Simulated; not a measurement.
Program: an electronic-structure code. Geometries: PBE0-D4/def2-TZVP. ΔE: electronic, gas phase. CCSD(T)/CBS adds triple-zeta CCSD(T) − MP2 to the extrapolated MP2 energy (def2 sets, frozen cores). This one scheme is used for every species. DFT in def2-TZVPP. One conformer a species, not always the lowest.

Consider the formal exchange of groups at a B–F bond: `C#CBF` + `BC` → `C#CBBC` + H–F.

| level | ΔE (kJ/mol) |
| --- | --- |
| revPBE-D4 | 125.1 |
| PBE0-D4 | 131.6 |
| HF/def2-TZVPP | 168.5 |
| CCSD/def2-TZVPP | 147.7 |

What does CCSD(T)/CBS give? (Best estimate.)

The calculation gave: +140.0 kJ/mol. The listed levels differ from it by -14.9, -8.4, 28.5, 7.7 kJ/mol.

Largest T1 diagnostic among the species: 0.015.

At CCSD(T), def2-SVP lies +28.8 kJ/mol from the extrapolated value and def2-TZVPP +5.5 kJ/mol. The D4 term adds −6.1 kJ/mol with B3LYP and −3.6 kJ/mol with PBE0; it sums over pairs of atoms, weighted by their polarisabilities, and B3LYP, whose exchange is more repulsive, gets the larger term. From PBE to PBE0 (25 % exact exchange), in def2-TZVPP and without D4, ΔE moves by +3.5 kJ/mol.

B3LYP here is the variant with VWN-RPA as its local correlation; programs differ in this.

CCSD(T)/CBS has its own doubt, a few kJ/mol and more with outer-core shells, so smaller differences from it don't rank the levels.

Wall-clock times of runs on species here (2 to 11 atoms): CCSD(T)/def2-SVP single point (4 runs), 0.15 to 14 s each; PBE0-D4/def2-TZVP vibrational analysis (4 runs), 1.2 s to 7.4 min each. They ran on 2 threads of Intel Xeon at 2.5 GHz (where recorded). Some hosts were shared, so the times are rough. The program was a development build.
